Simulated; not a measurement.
Reactions of C₂H₃ClSSi, SMILES `Cl[SiH2]C1=CS1`.

Gas-phase electronic energies from the program, PBE0-D4/def2-TZVP geometries. CCSD(T)/CBS is the MP2 limit (def2-TZVPP, def2-QZVPP) plus CCSD(T) − MP2 in def2-TZVPP, frozen cores. This one scheme is used for every species. DFT in def2-TZVPP. B3LYP here is the variant with VWN-RPA as its local correlation; programs differ in this. For Ge outer-core shells are correlated without core-valence functions, which leaves a few kJ/mol of doubt a bond. Scalar relativity is left out up to krypton. One conformer a species, not always the lowest.

| reaction | MP2/CBS(def2) (kJ/mol) | B2PLYP (kJ/mol) | ωB97X-V (kJ/mol) | B3LYP-D4 (kJ/mol) | CCSD(T)/CBS(def2) (kJ/mol) |
| --- | --- | --- | --- | --- | --- |
| `Cl[SiH2]C1=CS1` + `FCOC[SiH3]` → `[SiH3]CO[SiH2]Cl` + `FCC1=CS1` | -86 | -84 | -82 | -82 | -82 |
| `Cl[SiH2]C1=CS1` + NH₃ → `NC1=CS1` + `[SiH3]Cl` | 79 | 65 | 58 | 62 | 77 |
| `Cl[SiH2]C1=CS1` + `C[CH2][GeH2][CH3]` → `[CH3][GeH2][SiH2]Cl` + `CCC1=CS1` | 17 | 11 | 4 | 6 | 13 |
| `Cl[SiH2]C1=CS1` + `C[SiH2][SiH2]O` → `O[SiH2][SiH2][SiH2]Cl` + `CC1=CS1` | 47 | 41 | 32 | 36 | 40 |

Largest T1 diagnostic: 0.013, for `NC1=CS1`.

Wall times of runs on species here (4 to 14 atoms): PBE0-D4/def2-TZVPP single point (13 runs), 0.46 to 5.5 s each; CCSD(T)/def2-TZVPP single point (13 runs), 1.6 s to 5.1 min each. They ran on 2 to 4 threads of various AMD EPYC, Arm Neoverse and Intel Xeon processors (where recorded). Some hosts were shared with other jobs. The program was a development build.
